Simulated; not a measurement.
The numbers below are computed, except where a source is named.
Correlation energies from several functionals, in hartree. Species: Nb39+ [He]; Rb [Kr] 5s1; Cr [Ar] 3d5 4s1; Es98+ 1s1. Code: a radial shooting solver on a logarithmic mesh with Libxc functionals. Model: non-relativistic Kohn-Sham, PBE, spin-polarised, spherical densities, point nucleus. Every spin shell is full or empty, so the densities are truly spherical. Functionals are evaluated on that one density, not self-consistently.

functional	Nb39+	Rb	Cr	Es98+
PW92	-0.28510	-3.3448	-1.9372	-0.083422
PZ	-0.28650	-3.3428	-1.9270	-0.084509
Wigner	-0.11197	-1.9277	-1.1087	0
Chachiyo	-0.28406	-3.2971	-1.9004	-0.083345
PBE	-0.048211	-1.7989	-0.98345	-0.0059627
PBEsol	-0.063069	-2.0551	-1.1357	-0.0085651
LYP	-0.050005	-1.7827	-1.0081	0
PW91	-0.074134	-1.9509	-1.0736	-0.013185
OP (B88)	-0.082945	-1.7203	-0.96754	0
SCAN	-0.045637	-1.7982	-0.99195	0
r2SCAN	-0.045637	-1.8132	-1.0007	0

Run times: 4 timed runs behind this took 0.08 to 0.3 s of wall time each, on one thread (processor not recorded).
